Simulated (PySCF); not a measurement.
Al(Cl)3(OH2) (AlCl3H2O), SMILES O.[Cl][Al]([Cl])[Cl] (of its parts, which are bonded in the computed structure), neutral, multiplicity 1.

Geometry: B3LYP-D3(BJ)/def2-SVP. The structure was generated by enumeration; whether it is a known compound was not checked.

Two levels are set side by side: TDA-PBE/def2-SVPD (PySCF) and TDA-LC-ωPBE/def2-SVPD (PySCF). Vertical, same geometry. The lowest singlet is HOMO→LUMO 100 % with PBE and HOMO→LUMO 66 %, HOMO→LUMO+1 12 % with the other functional; states are paired by order. Differences are taken from unrounded values.

```
quantity                               TDA-LC-ωPBE
-------------------------------------  -----------
lowest singlet excitation (eV)                7.94
lowest triplet excitation (TDA) (eV)          7.66
first bright state (f over 0.05) (eV)         8.26
its oscillator strength                       0.05
```

Question: What does TDA-PBE give, and how far is it from TDA-LC-ωPBE? (The exact figures need the calculation; the answer reports its results.)

Answer: 
```
quantity                               TDA-PBE  TDA-PBE minus TDA-LC-ωPBE
-------------------------------------  -------  -------------------------
lowest singlet excitation (eV)            5.46                      -2.48
lowest triplet excitation (TDA) (eV)      5.41                      -2.25
first bright state (f over 0.05) (eV)     6.41                      -1.85
its oscillator strength                   0.13                       0.08
```

Functionals without exact exchange tend to place singlet excitations lower, as here. Differences between two approximate levels are no errors against the true value.

Rough cost on one machine, each run with all the roots and properties that it gave: TDA-LC-ωPBE against TDA-PBE about 3 times.
